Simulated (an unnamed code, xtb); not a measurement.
System: sum formula ZrH3I, net charge 0, singlet state. SMILES: [ZrH3][I]

Atoms: Zr1, I2, H3, H4, H5. Bonds: Zr1-I2, Zr1-H3, Zr1-H4, Zr1-H5.

Optimised bond lengths (Å) and angles (degrees) at several levels: GFN1-xTB with xtb; PBE/def2-TZVP with the unnamed code; B3LYP-D3(BJ)/def2-TZVP with the unnamed code; wB97X-V/def2-TZVP with the unnamed code; MP2/def2-TZVP with the unnamed code.

| coordinate | GFN1-xTB | PBE/def2-TZVP | B3LYP-D3(BJ)/def2-TZVP | wB97X-V/def2-TZVP | MP2/def2-TZVP |
|---|---|---|---|---|---|
| Zr1-I2 | 2.831 | ? | 2.704 | 2.688 | 2.715 |
| Zr1-H3 | 1.816 | ? | 1.842 | 1.838 | 1.848 |
| I2-Zr1-H3 | 111.1 | ? | 109.4 | 109.7 | 110.0 |
| H3-Zr1-H4 | 107.8 | ? | 109.6 | 109.2 | 108.9 |

### Question
What belongs in the gaps?

### Answer

- Zr1-I2, PBE/def2-TZVP: 2.689
- Zr1-H3, PBE/def2-TZVP: 1.849
- I2-Zr1-H3, PBE/def2-TZVP: 108.4
- H3-Zr1-H4, PBE/def2-TZVP: 110.5
